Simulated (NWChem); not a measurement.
```json
[
 {"": "A", "SMILES": "O[Si]O", "formula": "SiH2O2, singlet", "geometry optimised at": "PBE0/def2-SVP"},
 {"": "B", "SMILES": "[OH][Pb][OH]", "formula": "PbH2O2, singlet", "geometry optimised at": "PBE0/def2-SVP"},
 {"": "C", "SMILES": "CO[SiH3]", "formula": "CH6OSi", "geometry optimised at": "B3LYP/6-31G* (spherical d)"},
 {"": "D", "SMILES": "[OH][Ge][OH]", "formula": "GeH2O2, singlet", "geometry optimised at": "PBE0/def2-SVP"}
]
```

Problem. Rank by lowest singlet excitation energy, lowest first, as NWChem gives it at B3LYP/def2-SVPD, TDA; def2 core potentials past Kr. Flexible species stand in one conformer each, which need not be the lowest.

Solution. B (4.25 eV), D (4.78 eV), A (5.43 eV), C (6.79 eV)
